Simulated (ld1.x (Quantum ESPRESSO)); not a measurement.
## Sb: RRKJ pseudisation with PW91, scalar-relativistic reference atom.

* Element: antimony (Sb)
* Generator: ld1.x (Quantum ESPRESSO) 7.5
* Type: norm-conserving RRKJ (Kleinman–Bylander form)
* Functional: PW91
* Relativity: scalar-relativistic
* Frozen core: [Kr] 4d10
* Valence charge: 5
* Reference configuration: 5s2 5p2 (charge +1)
* Partial waves: 5p (bound): rc 1.80 bohr; 5d channel at 0.1 Ry: rc 1.55 bohr; 5s (bound): rc 1.45 bohr
* Local potential: the s channel
* Core correction: none

(1) Is a potential produced?

## Answers

(1) No. ld1.x (Quantum ESPRESSO) 7.5 stopped with "compute_chi: n is too large": the Bessel-function wave could not be built (negative determinant in compute_phi), and the routine for χ then failed on it.

Time and hardware: the run behind this lasted 1.2 s of wall time on one thread (processor not recorded).
